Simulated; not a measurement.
Reactions of CH₉GeNSi, SMILES `[NH2][GeH2][CH2][SiH3]`.

Program: an electronic-structure code. Geometries: PBE0-D4/def2-TZVP. ΔE: electronic, gas phase. CBS: MP2 limit from def2 TZ/QZ plus the TZ coupled-cluster correction, frozen cores. This one scheme is used for every species, atoms too. Functionals use def2-TZVPP. B3LYP here is the variant with VWN-RPA as its local correlation; programs differ in this. No spin–orbit coupling; open shells (•) take unrestricted orbitals. Spin–orbit coupling would lower the free atoms: a little for C, Si; clearly for Ge. Elements past krypton have def2 core potentials. Bonds to Ge, I are less sure, by a few kJ/mol each and by 10 to 20 or more in all where they break to atoms, as the def2 sets lack core-valence functions. Scalar relativity is left out up to krypton. One conformer a species, not always the lowest.

```
                                                                        reaction  B3LYP-D4 (kJ/mol)  B2PLYP (kJ/mol)  CCSD(T)/CBS(def2) (kJ/mol)
               `[NH2][GeH2][CH2][SiH3]` + `C#C` → `C#[C][GeH2][NH2]` + `C[SiH3]`                -29              -35                         -26
                                  `[NH2][GeH2][CH2][SiH3]` → `C[NH][GeH2][SiH3]`                 56               62                          67
                      `[NH2][GeH2][CH2][SiH3]` + HI → `[SiH3]CI` + `[NH2][GeH3]`                 43               42                          43
                 `[NH2][GeH2][CH2][SiH3]` + BH₃ → `[BH2][GeH2][CH2][SiH3]` + NH₃                 11               14                           8
                 `[NH2][GeH2][CH2][SiH3]` + PH₃ → `[SiH3][CH2][GeH2][PH2]` + NH₃                -25              -22                         -25
                           `[NH2][GeH2][CH2][SiH3]` → C• + Ge• + 9 H• + N• + Si•               4153             4103                        4170
`[NH2][GeH2][CH2][SiH3]` + `N[SiH](N)F` → `[NH2][GeH2][NH][SiH](N)F` + `C[SiH3]`                -39              -37                         -34
                   `[NH2][GeH2][CH2][SiH3]` + H–F → `[NH2][GeH2][F]` + `C[SiH3]`                -92              -98                         -78
                  `[NH2][GeH2][CH2][SiH3]` + H₂O → `[OH][GeH2][CH2][SiH3]` + NH₃                -27              -29                         -23
                  `[NH2][GeH2][CH2][SiH3]` + HCl → `[SiH3][CH2][GeH2][Cl]` + NH₃                -80              -78                         -76
```

Largest T1 diagnostic: 0.013, for `C#C`.

Wall times of runs on species here (2 to 14 atoms): PBE0-D4/def2-TZVPP single point (21 runs), 0.15 to 5.5 s each on 2 to 4 threads, plus one NVIDIA H100 GPU for one of the runs; B3LYP-D4/def2-TZVPP single point (21 runs), 0.25 to 7 s each on 2 to 4 threads, plus one NVIDIA H100 GPU for one of the runs; CCSD(T)/def2-TZVPP single point (21 runs), 0.25 s to 5.2 min each on 2 to 4 threads, plus one NVIDIA H100 GPU for 2 of the runs; PBE0-D4/def2-TZVP vibrational analysis (15 runs), 0.8 s to 3 min each on 2 to 4 threads; PBE0-D4/def2-TZVP relaxation (21 runs), 0.65 to 69 s each on 2 to 4 threads, plus one NVIDIA H100 GPU for one of the runs. They ran on various AMD EPYC, Arm Neoverse and Intel Xeon processors (where recorded). Some hosts and some GPUs were shared, so the times are rough. The program was a development build.
